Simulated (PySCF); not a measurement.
## Two-component Hartree-Fock for Ra(86+) (radium, charge +86)

Start: 1s2. Calculated with PySCF 2.14 in an uncontracted even-tempered set (14 s from 340 bohr⁻², ratio 2.4; 12 p from 450 bohr⁻², ratio 2.4; 3 d from 1400 bohr⁻², ratio 2.6; 3 f from 2100 bohr⁻², ratio 2.6): generalised Hartree-Fock with the X2C-1e Hamiltonian and a Gaussian nucleus; one run each with spin-orbit coupling (SO) switched off, then screened by Boettger's factors.

```
spinor shell  electrons  ε, spin-free (eV)  ε, screened SO (eV)  weight of nominal j (screened SO)  rms radius, screened SO (bohr)
       1s1/2          2          -117207.4            -117207.4                              1.000                          0.0162
```

```json
{"quantity": "E (hartree)", "spin-free": "-8686.16480", "screened SO": "-8686.16480"}
{"quantity": "M_J", "spin-free": "0", "screened SO": "0"}
{"quantity": "⟨J²⟩", "spin-free": "0.000", "screened SO": "0.000"}
{"quantity": "⟨L²⟩", "spin-free": "0.000", "screened SO": "0.000"}
{"quantity": "⟨S²⟩", "spin-free": "0.000", "screened SO": "0.000"}
```

Breit and QED terms are absent; they matter most for the inner s and p1/2 levels.

Densities and radii are taken from the X2C orbitals without a picture-change correction, which distorts them close to the nucleus.

Without spin-orbit coupling the j labels of p, d and f shells carry no meaning; the spin-free column gives the mean over the occupied spinors of each nl shell.
